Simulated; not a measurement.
System: HgI2, charge 1, doublet. HgI2+ (parent SMILES [I][Hg][I], doublet).
B3LYP-D3(BJ)/def2-TZVP minimum from the program:
```
Hg
I 1 2.6122
I 1 2.6122 2 180.00
```
Charge +1, spin multiplicity 2.

Total energies in def2-SVP, 25 correlated electrons, 22 frozen orbitals. UHF or UKS for unpaired electrons; spin-orbit terms are left out. Cores are frozen in correlated methods (noble-gas shells, and filled d and f shells in the p block). Past Kr the def2 sets carry scalar-relativistic core potentials. Spin-orbit terms, left out, reach several kcal/mol for Br and I, and more for heavier atoms. The spin of HgI2+ (parent SMILES [I][Hg][I], doublet) was assumed, and all rows start from the lowest Hartree-Fock solution found. That is a poor reference here: the largest single-excitation amplitude is 0.21 in CCSD and 0.69 in the CCSDT(Q) run, and a higher Hartree-Fock solution (-745.56267 Eh, a saddle) gives a lower CCSD(T) energy, -746.06323 Eh. The differences between the coupled-cluster rows thus partly reflect the choice of reference, and CCSDT(Q) is itself less certain than usual.

```
method    program  energy (Eh)  minus CCSDT(Q) (mEh)
--------  -------  -----------  --------------------
HF        unnamed   -745.58402                483.44
MP2       unnamed   -746.04355                 23.91
CCSD      unnamed   -746.04950                 17.96
CCSD(T)   unnamed   -746.06067                  6.79
CCSDT(Q)  unnamed   -746.06746                  0.00
```

Rough core times of the program's runs on a shared machine: CCSD(T) 3 min, CCSDT(Q) 30 min.
